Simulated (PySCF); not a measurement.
These 4 structures share the formula C7H6F4. Method: PBE0-D3(BJ)/def2-SVP geometry optimisation, gas phase (PySCF 2.14.0). One conformer each; no zero-point energy, no entropy. No frequencies were run at this level. Point groups hold within 0.08 Å.

Question: Rank from lowest to highest electronic energy at this level (kcal/mol).
A. `[CH2:1]=[CH:2]/[CH:3]=[CH:4]/[C:5](=[CH:6]\[F:7])[C:8]([F:9])([F:10])[F:11]` with C1–C2–C3–C4 179°, C3–C4–C5–C6 179°
B. `F[C@@H]1C=C(C(F)(F)F)[C@@H]2C[C@H]12`
C. `F[C@@H]1C=CCC=C1C(F)(F)F`
D. `FC(F)(F)[C@]12[C@@H]3C[C@@]1(F)C[C@@H]32`

Answer: C (0.0), B (7.8), A (20.9), D (27.1).

As drawn, the lowest has a C=C bond outside aromatic rings, which the highest lacks; the highest has a three-membered ring, a four-membered ring and a quaternary carbon, which the lowest lacks.

| SMILES | E (Eh) | E rel (kcal/mol) | dipole (D) | point group | A, B, C (MHz) |
| --- | --- | --- | --- | --- | --- |
| F[C@@H]1C=CCC=C1C(F)(F)F | -668.52738 | 0.0 | 4.06 | C1 | 1834, 893.6, 694.1 |
| F[C@@H]1C=C(C(F)(F)F)[C@@H]2C[C@H]12 | -668.51489 | 7.8 | 2.06 | C1 | 2145, 743.4, 654.5 |
| C=C/C=C/C(=C\F)C(F)(F)F | -668.49414 | 20.9 | 0.97 | – | 1387, 721.6, 517.2 |
| FC(F)(F)[C@]12[C@@H]3C[C@@]1(F)C[C@@H]32 | -668.48423 | 27.1 | 2.92 | Cs | 1824, 972.3, 876.1 |

Question: As an exercise, what shares would exp(−E/RT) give at 1000 K from these electronic energies alone (no entropy, no degeneracies)?

Answer: RT = 1.987 kcal/mol: F[C@@H]1C=CCC=C1C(F)(F)F 98.1 %, F[C@@H]1C=C(C(F)(F)F)[C@@H]2C[C@H]12 1.9 %, C=C/C=C/C(=C\F)C(F)(F)F under 0.1 %, FC(F)(F)[C@]12[C@@H]3C[C@@]1(F)C[C@@H]32 under 0.1 %.

Run times: 4 timed runs behind this (PBE0-D3(BJ)/def2-SVP geometry optimisation; inputs of 17 atoms) took 66 s to 8 min of wall time each, on 1 to 2 threads of Intel Xeon 6975P-C or Intel Xeon Platinum 8488C (where recorded). Some hosts were shared with other jobs, which can slow a run.
